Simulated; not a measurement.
Start from `B[CH2][SnH]([Cl])[Cl]` and change one atom or group to get `B[CH2][SnH2][Cl]`.

PBE0-D4/def2-TZVP geometries, multiplicity 1. Each molecule was computed in one conformer, which needn't be the lowest.

Elements past krypton have def2 core potentials.

```
                                          property  `B[CH2][SnH]([Cl])[Cl]`
size of the dipole moment (ωB97M-V/def2-TZVPP) / D                     3.09
             HOMO energy (ωB97M-V/def2-TZVPP) / eV                   -10.80
                 LUMO energy (PBE/def2-TZVPP) / eV                    -2.87
              HOMO–LUMO gap (PBE0/def2-TZVPP) / eV                     6.74
                HOMO energy (PBE0/def2-TZVPP) / eV                    -8.67
               HOMO energy (B3LYP/def2-TZVPP) / eV                    -8.41
```

(1) What does the change do to each property? (Estimate.)

## Answers

(1) The calculation gave: 
| property | `B[CH2][SnH2][Cl]` | shift |
| --- | --- | --- |
| size of the dipole moment (ωB97M-V/def2-TZVPP) / D | 2.33 | -0.76 |
| HOMO energy (ωB97M-V/def2-TZVPP) / eV | -10.60 | 0.20 |
| LUMO energy (PBE/def2-TZVPP) / eV | -2.45 | 0.42 |
| HOMO–LUMO gap (PBE0/def2-TZVPP) / eV | 6.94 | 0.20 |
| HOMO energy (PBE0/def2-TZVPP) / eV | -8.45 | 0.22 |
| HOMO energy (B3LYP/def2-TZVPP) / eV | -8.20 | 0.21 |

With PBE0 the HOMO rises by 0.22 eV and the LUMO rises by 0.41 eV, so the gap widens by about 0.19 eV. PBE moves the HOMO by 0.18 eV and ωB97M-V by 0.20 eV. Dipoles are sizes alone; their direction can turn.

B3LYP here is the variant with VWN-RPA as its local correlation; programs differ in this.

Positive LUMOs are unbound, so they and the gaps depend on the basis.

Wall times of runs on species here (10 atoms): PBE0-D4/def2-TZVPP single point (2 runs), 3.1 to 4.6 s each; B97M-V/def2-TZVPP single point, 14 s; wB97M-V/def2-TZVPP single point (2 runs), 12 to 17 s each; PBE0-D4/def2-TZVP relaxation (2 runs), 39 to 45 s each; PBE0-D4/def2-TZVP vibrational analysis, 4.1 min. They ran on 4 threads of Arm Neoverse V1 (where recorded). Some hosts were shared with other jobs. The program was a development build.
